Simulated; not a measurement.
Consider the cleavage of the Si–Al bond: `C[O][Al]([NH2])[SiH3]` + `C[O][Al]([OH])[OH]` → `C[O][Al]([OH])[O][SiH3]` + `C[O][AlH][NH2]`.

Calculated with an electronic-structure code (gas phase, PBE0-D4/def2-TZVP geometries, no zero-point term in ΔE). CBS: MP2 limit from def2 TZ/QZ plus the TZ coupled-cluster correction, frozen cores. This one scheme is used for every species. Functionals use def2-TZVPP. Each species was taken in one conformer, which may not be the lowest.

CCSD(T)/CBS gives -23.5 kcal/mol.

(1) Another level gave -19.4 kcal/mol. Which?
A. CCSD(T)/def2-TZVPP
B. ωB97M-V/def2-TZVPP
C. PBE0-D4/def2-TZVPP
D. r2SCAN-D4/def2-TZVPP

Largest T1 diagnostic among the species: 0.013.

Answers

(1) C. PBE0-D4 -19.4, ωB97M-V -24.6, r2SCAN-D4 -22.2, CCSD(T)/def2-TZVPP -23.4 kcal/mol.

From PBE to PBE0 (25 % exact exchange), in def2-TZVPP and without D4, ΔE moves by −2.4 kcal/mol. In def2-TZVPP, CCSD(T) changes the Hartree–Fock value by +7.7 kcal/mol (the triples alone add +1.1 kcal/mol) and MP2 changes it by +5.7 kcal/mol.

CCSD(T)/CBS has its own doubt, a few kJ/mol and more with outer-core shells, so smaller differences from it don't rank the levels.

Wall times of runs on species here: PBE0-D4/def2-TZVP vibrational analysis (2 runs), 93 s to 1.9 min each. They ran on 2 to 4 threads of AMD EPYC 7R13 or Arm Neoverse V1, plus one NVIDIA H100 GPU for one of the runs. Shared hosts and GPUs; development build.
